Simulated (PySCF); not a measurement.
Computed with delta-SCF UKS SCAN, pcX-2 on the ionised atom, pcseg-1 elsewhere, spin-free X2C in PySCF. Geometries: PBE0-D3(BJ)/def2-SVP; isolated species, one conformer each. Values against the vacuum level.

Question: Rank by computed C 1s binding energy, lowest first.
A. C4 in `[CH3:1][CH2:2]/[CH:3]=[CH:4]\[F:5]`
B. Carbon in `[SiH3][SiH2][SiH2]CCl`
C. C3 in `[CH2:1]=[CH:2][C@H:3]([CH3:4])[F:5]`
D. Carbon in `C[SiH2][SiH2][SiH2]Cl`
E. C1 in `[CH3:1][NH:2][P:3]1[CH2:4][CH2:5][C:6]([CH3:7])=[C:8]1[F:9]`

Answer: D (290.31 eV), E (291.41 eV), B (291.82 eV), A (292.58 eV), C (293.15 eV).

From the lowest up, the atoms are bonded to: 3 H and Si (290.31); N and 3 H (291.41); Cl, 2 H and Si (291.82); F, C (double bond) and H (292.58); F, 2 C and H (293.15).

Run times: 5 timed runs behind this took 31 s to 3.5 min of wall time each (median 61 s), on one thread of various Arm Neoverse and Intel Xeon processors (where recorded). Some shared hosts.
